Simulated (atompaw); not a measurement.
## PBE PAW (atompaw) dataset for nobelium (No), non-relativistic all-electron reference.

- Element: nobelium
- Generator: atompaw 4.2.0.5
- Type: PAW
- Functional: PBE
- Relativity: non-relativistic
- Frozen core: [Rn]
- Valence charge: 16
- Reference configuration: 5f14 6d0 7s0 7p0 (charge +2)
- Partial waves: 7s (bound, empty): rc 3.00 bohr; 7s channel at 0.05 Ry: rc 3.00 bohr; 7p (bound, empty): rc 3.00 bohr; 7p channel at 0.25 Ry: rc 3.00 bohr; 6d (bound, empty): rc 3.00 bohr; 6d channel at 0.4 Ry: rc 3.00 bohr; 5f (bound): rc 1.40 bohr; 5f channel at -1.6 Ry: rc 1.40 bohr
- Local potential: bessel scheme, radius 2.50 bohr
- Core correction: smooth core density matched at 1.90 bohr
- Augmentation charge: besselshape compensation charge, radius 2.50 bohr; PAW radius 3.00 bohr; waves and projectors: custom rrkj vanderbiltortho

Estimate the cutoffs (Ry, on a coarse ladder) from which the occupation-weighted sum of valence levels, in a spherical-Bessel basis at the reference potential, stays within 10 and 1 mRy of its value at 400 Ry.

100 Ry and 160 Ry.

Does the potential have ghost states?

Ghost states, extra bound levels that the all-electron valence spectrum of the same l lacks: s at -36.5 eV, p at -31.4 eV. A true bound ghost makes a file unfit for plane-wave use.

Is the overlap operator S = 1 + Σ q|β⟩⟨β| positive definite (Bessel basis up to 400 Ry)?

Yes: its lowest eigenvalue is 0.26 (d channel).

Time and hardware: the atompaw run behind this took 0.94 s (wall time) on one thread (processor not recorded).
